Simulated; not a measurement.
Start from `C[SiH2]C=C(F)F` and change one atom or group to get `FC(F)=CCl`.

PBE0-D4/def2-TZVP geometries, multiplicity 1. Each molecule was computed in one conformer, which needn't be the lowest.

| property | `C[SiH2]C=C(F)F` |
| --- | --- |
| HOMO–LUMO gap (PBE0/def2-TZVPP) / eV | 7.45 |
| HOMO–LUMO gap (ωB97M-V/def2-TZVPP) / eV | 11.63 |
| HOMO energy (PBE/def2-TZVPP) / eV | -6.42 |
| LUMO energy (ωB97M-V/def2-TZVPP) / eV | 1.72 |
| size of the dipole moment (ωB97M-V/def2-TZVPP) / D | 0.91 |
| size of the dipole moment (PBE/def2-TZVPP) / D | 0.82 |

Question: Give the same properties after the change, and the shifts. (An estimate is asked.)

Answer: The calculation gave: 
```json
{"property": "HOMO–LUMO gap (PBE0/def2-TZVPP) / eV", "`FC(F)=CCl`": "7.60", "shift": "0.15"}
{"property": "HOMO–LUMO gap (ωB97M-V/def2-TZVPP) / eV", "`FC(F)=CCl`": "12.04", "shift": "0.41"}
{"property": "HOMO energy (PBE/def2-TZVPP) / eV", "`FC(F)=CCl`": "-6.12", "shift": "0.30"}
{"property": "LUMO energy (ωB97M-V/def2-TZVPP) / eV", "`FC(F)=CCl`": "2.42", "shift": "0.70"}
{"property": "size of the dipole moment (ωB97M-V/def2-TZVPP) / D", "`FC(F)=CCl`": "0.98", "shift": "0.07"}
{"property": "size of the dipole moment (PBE/def2-TZVPP) / D", "`FC(F)=CCl`": "0.90", "shift": "0.08"}
```

With PBE0 the HOMO rises by 0.26 eV and the LUMO rises by 0.41 eV, so the gap widens by about 0.15 eV. PBE moves the HOMO by 0.30 eV and ωB97M-V by 0.30 eV. Dipoles are sizes alone; their direction can turn.

Positive LUMOs are unbound, so they and the gaps depend on the basis.

Wall-clock times of runs on species here (6 to 12 atoms): B97M-V/def2-TZVPP single point, 2.9 s; PBE0-D4/def2-TZVPP single point (2 runs), 1.7 to 6 s each; wB97M-V/def2-TZVPP single point (2 runs), 4.8 to 22 s each; PBE0-D4/def2-TZVP relaxation (2 runs), 15 to 45 s each; PBE0-D4/def2-TZVP vibrational analysis, 53 s. They ran on 4 threads of Arm Neoverse N1 or Intel Xeon Platinum 8488C. The hosts were shared, and the program was a development build.
